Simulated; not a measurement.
Radius at which the density falls to 0.001 e/bohr^3 (bohr) across the periodic table, ions of charge +4 in their NIST ground configurations, period by period with the f blocks last; some elements are not shown. Calculated with a radial shooting solver on a logarithmic mesh with Libxc functionals: scalar-relativistic Kohn-Sham, PBE, spin-unpolarised, spherical densities, finite nucleus; Fermi nuclear charge, rms radius of each element as measured or else 0.836 A^(1/3) + 0.57 fm.

C 1.06  N 2.16  O 2.13  F 2.07  Ne 2.01
Mg 1.90  Al 1.84  Si 1.79  P 2.76  S 2.80  Cl 2.82  Ar 2.78
K 2.72  Ca 2.66  Sc 2.59  Ti 2.52  V 2.54  Cr 2.54  Mn 2.53  Fe 2.51  Co 2.49  Ni 2.46  Cu 2.44  Zn 2.41  Ga 2.38  Ge 2.36  As 2.84  Se 2.93  Br 3.04  Kr 3.06
Rb 3.03  Sr 2.99  Zr 2.89  Nb 3.00  Mo 3.04  Tc 3.03  Ru 3.01  Rh 2.98  Pd 2.94  Ag 2.90  Cd 2.86  In 2.81  Sn 2.77  Sb 3.13  Te 3.24  I 3.39  Xe 3.43
Cs 3.42  Ba 3.39  Lu 2.90  Hf 2.88  Ta 3.07  W 3.15  Re 3.18  Os 3.18  Ir 3.17  Pt 3.14  Au 3.11  Hg 3.08  Tl 3.04  Pb 3.00  Bi 3.20  Po 3.28  At 3.48  Rn 3.55
Fr 3.57  Ra 3.56  Lr 3.07  Rf 3.05  Db 3.26  Sg 3.37  Bh 3.41  Hs 3.42
La 3.35  Ce 3.30  Pr 3.27  Nd 3.23  Pm 3.19  Sm 3.16  Eu 3.13  Gd 3.09  Tb 3.06  Dy 3.03  Ho 3.01  Er 2.98  Tm 2.95  Yb 2.93
Ac 3.53  Th 3.50  Pa 3.47  U 3.43  Np 3.39  Pu 3.36  Am 3.32  Cm 3.29  Bk 3.25  Cf 3.22  Es 3.19  Fm 3.16  Md 3.13  No 3.10

Run times: 101 timed runs behind this took 0.06 to 7.1 s of wall time each (median 0.26 s), on one thread (processor not recorded).
